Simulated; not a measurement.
Problem. Bk55+, 42 electrons, occupied as [Kr] 4d6. Calculated with a radial shooting solver on a logarithmic mesh with Libxc functionals: scalar-relativistic Kohn-Sham, PBEsol, spin-polarised, spherical densities, finite nucleus; open shells are filled with parallel spins first (spin-orbit coupling, left out, can overturn this in heavy ions); Fermi nuclear charge, rms radius 5.82 fm (estimated from 0.836 A^(1/3) + 0.57 fm). Some entries of the table are withheld. Estimate them.

orbital,occ.,eigenvalue (eV),<r> (bohr)
1s up,1,-134962.7,0.01260
1s down,1,-134962.5,0.01260
2s up,1,-28144.20,0.05284
2s down,1,-28137.91,0.05284
2p up,3,-23482.55,0.04998
2p down,3,-23476.99,0.04997
3s up,1,-9337.346,0.1353
3s down,1,-9333.755,0.1353
3p up,3,-8049.372,0.1402
3p down,3,-8045.425,0.1401
3d up,5,(1),0.1275
3d down,5,(2),0.1274
4s up,1,-4262.239,0.2738
4s down,1,-4247.637,0.2739
4p up,3,-3796.598,0.2896
4p down,3,-3782.290,0.2897
4d up,5,(3),(4)
4d down,1,(5),(6)

Solution. 
(1) 3d up eigenvalue (eV): -7045.301
(2) 3d down eigenvalue (eV): -7039.715
(3) 4d up eigenvalue (eV): -3398.647
(4) 4d up <r> (bohr): 0.2883
(5) 4d down eigenvalue (eV): -3384.220
(6) 4d down <r> (bohr): 0.2885

Run time: the run behind this took 0.2 s of wall time on one thread (processor not recorded).
